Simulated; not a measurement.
Species: Rb I. Configuration: [Kr] 4f1 (not the ground configuration). Method: scalar-relativistic Kohn-Sham, LDA (Slater exchange, Perdew-Wang correlation), spin-unpolarised, spherical densities, point nucleus; computed with a radial shooting solver on a logarithmic mesh with Libxc functionals.

Normalised radial functions P(r) = r R(r), r in bohr:

| r | 3d |
|---|---|
| 0.001354 | 0.0000 |
| 0.001895 | 0.0000 |
| 0.002652 | 0.0000 |
| 0.003711 | 0.0001 |
| 0.005193 | 0.0001 |
| 0.007267 | 0.0004 |
| 0.01017 | 0.0009 |
| 0.01423 | 0.0024 |
| 0.01991 | 0.0060 |
| 0.02786 | 0.0148 |
| 0.03899 | 0.0353 |
| 0.05456 | 0.0806 |
| 0.07635 | 0.1731 |
| 0.1068 | 0.3433 |
| 0.1495 | 0.6130 |
| 0.2092 | 0.9583 |
| 0.2951 | 1.2749 |
| 0.413 | 1.3752 |
| 0.5779 | 1.1755 |
| 0.8087 | 0.7679 |
| 1.132 | 0.3619 |
| 1.583 | 0.1126 |
| 2.216 | 0.0204 |
| 3.101 | 0.0018 |
| 4.339 | 0.0001 |
| 6.072 | 0.0000 |
| 8.496 | 0.0000 |
| 11.89 | 0.0000 |
| 16.64 | 0.0000 |
| 23.28 | 0.0000 |
| 32.58 | 0.0000 |
| 45.59 | 0.0000 |

3d: eigenvalue -108.36 eV, 0 radial nodes, <r> = 0.526 bohr, 90 % of the charge inside 0.857 bohr.

Timing: the calculation behind this took 0.11 s of wall time on one thread (processor not recorded).
